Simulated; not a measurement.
Polarisabilities and homonuclear dispersion coefficients (atomic units). Method: scalar-relativistic Kohn-Sham, LB94 model potential, spin-unpolarised, spherical densities, finite nucleus; Fermi nuclear charge, rms radius of each element as measured or else 0.836 A^(1/3) + 0.57 fm; computed with a radial shooting solver on a logarithmic mesh with Libxc functionals. Response by self-consistent Sternheimer equations with the Hartree and adiabatic LDA kernel, the relativistic mass of each level held fixed and spin-orbit coupling left out. For heavy and open-shell atoms this level of theory can miss by tens of per cent. "Uncoupled" leaves out the induced potential. Quadrupole and octupole values are given only where no p, d or f shell is open.

species	configuration	alpha1 (bohr^3)	alpha1, uncoupled	alpha2 (bohr^5)	alpha3 (bohr^7)	C6	C8	recommended alpha1
Sm	[Xe] 4f6 6s2	135.3	247.7	-	-	1937	-	192 +/- 20
Np+	[Rn] 5f4 6d1 7s1	52.11	87.81	-	-	-	-	-
La+	[Xe] 5d2	35.10	45.93	-	-	282.4	-	-
Hs+	[Rn] 5f14 6d5 7s2	25.39	49.95	-	-	265.3	-	-
Ni+	[Ar] 3d9	6.580	8.838	-	-	22.32	-	-
Tb3+	[Xe] 4f8	5.459	10.28	-	-	29.93	-	-
B+	[He] 2s2	10.92	21.28	29.56	178.0	28.81	539.3	-
N	[He] 2s2 2p3	7.508	9.713	-	-	25.23	-	7.4 +/- 0.2

Recommended values: Schwerdtfeger and Nagle, table of static dipole polarisabilities (2023 update), measured or computed.

Beside tabulated values, note that spin-unpolarised runs miss the spin-polarisation part of the exchange energy of open shells.

Cost: 8 timed runs behind this took 0.18 to 2.3 s of wall time each (median 1.4 s), on one thread (processor not recorded).
